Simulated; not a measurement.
Values are calculated unless marked as measured or tabulated.
The bohrium ion Bh3+, 104 electrons, occupied as [Rn] 5f14 6d4. Code: a radial shooting solver on a logarithmic mesh with Libxc functionals. Model: Dirac Kohn-Sham, LDA (Slater exchange, Perdew-Wang correlation), spin-unpolarised, spherical densities, point nucleus; open shells fill j = l - 1/2 first.

Normalised radial functions P(r) = r R(r) (large component), r in bohr:

```
   r/bohr * 5d5/2, o 6p1/2, + 5f5/2 (the largest magnitude, 1.42, reaches the edge; | marks zero, & curves that meet)
0.0004697                             &
0.0006365                             &
0.0008626                             &o
  0.00116                             &o
 0.001572                             &o
  0.00213                             &o
 0.002887                             &o
 0.003882                             & o
 0.005261                             & o
  0.00713                             &  o
 0.009662                             &   o
   0.0131                             +*  o
  0.01761                             +*  o
  0.02386                             +  *o
  0.03234                             + o  *
  0.04383                            o|+      *
  0.05892                        o    | +        *
  0.07986                       o     |    +     *
   0.1082                           o |     * +
   0.1467                        *    |    o      +
   0.1988              *              |       o    +
   0.2673                *            |o     +
   0.3622                   o    +    |   *
   0.4909           +        o        |                      *
   0.6653      +                      |     o                    *
   0.8945         +                   |                 * o
    1.212                 +           |      *            o
    1.643                       +     | *        o
    2.227                           + *   o
    3.018                             &o
    4.057                             &
    5.499                             &
```

5d5/2: eigenvalue -222.87 eV, 2 radial nodes at r = 0.130, 0.342 bohr, <r> = 0.662 bohr, 90 % of the charge inside 0.957 bohr. 6p1/2: eigenvalue -93.803 eV, 4 radial nodes at r = 0.0394, 0.119, 0.274, 0.596 bohr, <r> = 1.14 bohr, 90 % of the charge inside 1.63 bohr. 5f5/2: eigenvalue -65.741 eV, 1 radial node at r = 0.324 bohr, <r> = 0.821 bohr, 90 % of the charge inside 1.26 bohr.

Cost: the calculation behind this took 0.25 s of wall time on one thread (processor not recorded).
